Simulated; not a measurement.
C$_{4}$H$_{7}$BS, relaxed with RKS PBE-D4/def2-SVP from a rough embedded geometry. The force threshold is 0.03 eV/Å; the program also tests the step.

Total charge 0; spin multiplicity 1. The bonds changed during the relaxation, so this is another structure than the one it started from.

Start:

```xyz
13

B     0.846   -0.272   -2.063
C     0.427   -0.140   -0.515
C     0.104    1.249   -0.276
C    -0.121    2.504   -0.021
S    -1.045   -1.157   -0.127
C    -0.824   -1.104    1.706
H     1.757    0.266   -2.475
H     0.187   -1.014   -2.715
H     1.333   -0.456    0.133
H    -0.324    3.452    0.133
H    -0.852   -0.065    2.049
H    -1.615   -1.669    2.189
H     0.126   -1.595    1.982
```

(1) How much energy does the relaxation release, and in how many steps? (Estimate.)

(2) Which bonds change most? (Best estimate.)

(3) Give the relaxed structure. (Best estimate.)

## Answers

(1) The calculation gave: 105.81 kJ/mol, in 28 steps, 2 of them rejected.

(2) The program gave: B1–C4 from 3.579 to 1.728 Å; B1–C3 from 2.461 to 1.757 Å; B1–C2 from 1.609 to 1.766 Å; C4–H10 from 0.982 to 1.088 Å.

(3) Computed: 
```xyz
13

B     0.565    0.560   -1.743
C     0.447   -0.098   -0.109
C     0.260    1.298   -0.178
C     0.253    2.147   -1.134
S    -0.943   -1.212    0.098
C    -0.866   -1.457    1.903
H     1.721    0.459   -2.118
H    -0.392    0.152   -2.381
H     1.410   -0.455    0.302
H     0.156    3.180   -1.460
H    -1.060   -0.512    2.449
H    -1.661   -2.186    2.155
H     0.111   -1.877    2.215
```
